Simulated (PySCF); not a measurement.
Job file and geometry (Å, from PBE0-D3(BJ)/def2-SVP) of an NMR shielding run on ZnBr2(NMe3)2 (SMILES C[N](C)(C)->[Zn]([Br])([Br])<-[N](C)(C)C), GIAO PBE/pcSseg-1 Zn:pcSseg-2 NMR shielding, non-relativistic, gas phase (PySCF); density fitting, a coarse starting grid and PySCF grid level 2 are the driver's defaults:

```
$ OMP_NUM_THREADS=2 python probes_run.py task.json out

{"job": {"kind": "nmr", "xc": "PBE", "basis": {"default": "pcSseg-1", "Zn": "pcSseg-2"}, "pop": false}, "charge": 0, "multiplicity": 1}
Zn     0.807719     0.025522     0.818201
Br    -0.010941     0.055914     3.034589
Br     3.030362     0.011570     0.021075
N      0.006029     1.818245    -0.028657
C     -1.425602     1.937790     0.239440
C      0.743065     2.865162     0.688558
C      0.289270     1.894071    -1.460399
H     -1.806047     2.930287    -0.065726
H     -1.608107     1.785632     1.312681
H     -1.976259     1.169034    -0.320829
H      0.549810     2.770809     1.766378
H      1.820189     2.735682     0.512379
H      0.431015     3.868663     0.344262
H      1.359100     1.705852    -1.629018
H     -0.289453     1.128618    -1.996571
H      0.017294     2.885267    -1.868428
N     -0.005108    -1.794402     0.041690
C      0.296417    -1.946842    -1.379813
C      0.708363    -2.812794     0.821736
C     -1.441456    -1.881069     0.295503
H      0.016146    -2.954080    -1.740292
H      1.370758    -1.781480    -1.543147
H     -0.263943    -1.202386    -1.962940
H      1.789294    -2.706447     0.653332
H      0.502788    -2.660036     1.890498
H      0.387227    -3.828527     0.525035
H     -1.635092    -1.675153     1.357745
H     -1.973610    -1.132715    -0.308787
H     -1.832873    -2.881598     0.033363
```

Task: Write the output of this run.

Result: 
```
coarse grid: 107920 points
cycle   1  E = -7274.5035514171  dE = -2.258e+00  |g| = 1.971e+00  |ddm| = 4.680e+00
cycle   2  E = -7273.8737654040  dE =  6.298e-01  |g| = 3.489e+00  |ddm| = 1.998e+00
cycle   3  E = -7274.7602143644  dE = -8.864e-01  |g| = 5.057e-01  |ddm| = 1.302e+00
cycle   4  E = -7274.7729242007  dE = -1.271e-02  |g| = 1.748e-01  |ddm| = 3.316e-01
cycle   5  E = -7274.7778846296  dE = -4.960e-03  |g| = 6.333e-02  |ddm| = 1.901e-01
cycle   6  E = -7274.7788717117  dE = -9.871e-04  |g| = 1.693e-02  |ddm| = 7.770e-02
cycle   7  E = -7274.7789272095  dE = -5.550e-05  |g| = 4.633e-03  |ddm| = 1.554e-02
cycle   8  E = -7274.7789306043  dE = -3.395e-06  |g| = 1.057e-03  |ddm| = 3.936e-03
final grid: 225120 points
cycle   9  E = -7274.7787401853  dE = -4.631e-07  |g| = 1.458e-03  |ddm| = 5.122e-03
cycle  10  E = -7274.7787397186  dE =  4.668e-07  |g| = 2.361e-03  |ddm| = 3.155e-03
cycle  11  E = -7274.7787405361  dE = -8.176e-07  |g| = 4.616e-04  |ddm| = 1.695e-03
cycle  12  E = -7274.7787405675  dE = -3.136e-08  |g| = 8.695e-05  |ddm| = 3.853e-04
cycle  13  E = -7274.7787405686  dE = -1.153e-09  |g| = 2.218e-05  |ddm| = 7.264e-05
cycle  14  E = -7274.7787405687  dE = -4.729e-11  |g| = 7.442e-06  |ddm| = 2.037e-05
converged SCF energy = -7274.7787405687

GIAO shielding tensors (ppm)
atom      isotropic    diamagn.    paramagn.     s11        s22        s33       span
  0 Zn    1415.427    2534.950   -1119.523   1267.240   1291.288   1687.754    420.515
  1 Br    2902.585    3128.565    -225.980   2819.275   2919.570   2968.910    149.636
  2 Br    2904.558    3128.556    -223.998   2824.675   2920.402   2968.597    143.922
  3 N      208.809     324.050    -115.242    193.681    211.739    221.007     27.326
  4 C      130.099     250.698    -120.599    104.762    110.897    174.637     69.876
  5 C      131.008     247.588    -116.581    103.049    114.607    175.367     72.319
  6 C      130.187     250.742    -120.555    104.703    111.198    174.661     69.958
  7 H       29.453      30.632      -1.179     25.615     26.324     36.421     10.807
  8 H       27.383      33.019      -5.636     20.535     30.352     31.261     10.726
  9 H       29.055      34.590      -5.535     23.808     28.552     34.805     10.997
 10 H       28.034      30.717      -2.682     21.521     29.644     32.937     11.416
 11 H       27.977      30.739      -2.762     21.375     29.749     32.806     11.431
 12 H       29.896      28.638       1.259     26.164     26.526     36.998     10.834
 13 H       27.337      33.057      -5.720     20.419     30.427     31.165     10.747
 14 H       29.081      34.620      -5.539     23.866     28.512     34.864     10.998
 15 H       29.469      30.665      -1.196     25.639     26.333     36.435     10.796
 16 N      208.834     324.032    -115.197    193.658    211.796    221.049     27.391
 17 C      130.179     250.661    -120.483    104.722    111.129    174.684     69.962
 18 C      130.962     247.681    -116.720    103.061    114.584    175.239     72.179
 19 C      130.235     250.774    -120.539    104.895    111.171    174.640     69.745
 20 H       29.463      30.643      -1.180     25.613     26.336     36.440     10.827
 21 H       27.350      33.007      -5.657     20.407     30.443     31.201     10.794
 22 H       29.073      34.547      -5.473     23.875     28.481     34.864     10.989
 23 H       28.048      30.755      -2.706     21.591     29.582     32.972     11.381
 24 H       27.928      30.809      -2.882     21.211     29.909     32.663     11.452
 25 H       29.902      28.699       1.202     26.170     26.535     37.001     10.831
 26 H       27.367      33.081      -5.715     20.529     30.352     31.219     10.690
 27 H       29.067      34.643      -5.576     23.804     28.559     34.838     11.034
 28 H       29.463      30.688      -1.225     25.635     26.319     36.435     10.800
```

Task: Turn these shieldings into chemical shifts. Scale: $^{79}$Br (σref 2551.78) against HBr; $^{15}$N (σref 265.06) vs NH3; $^{13}$C (σref 180.03), $^{1}$H (σref 31.20) against TMS (reference shieldings calculated alike).

Result: Averaging equivalent atoms: Br 1/2: -352; N 3/16: 56.2; C 4/5/6/17/18/19: 49.6; H 7/8/9/10/11/12/13/14/15/20/21/22/23/24/25/26/27/28: 2.57 ppm. No reference was computed at this level for Zn. Experimental scales use liquid or dissolved standards, which lie at an offset from isolated NH3 (liquid NH3: subtract about 20 ppm).

Relativistic effects, spin–orbit coupling among them, are left out; they matter for Br and for the light atoms bonded to it. The averaged H atoms aren't alike in the static structure (σ from 27 to 30 ppm); the average presumes fast exchange among these sites.

Size and cost of the density-fitted run: 381 basis functions, 3.3 min wall time (6.9 min CPU) on 2 threads of an Intel Xeon Platinum 8259CL, shared host; peak memory 3.2 GiB.
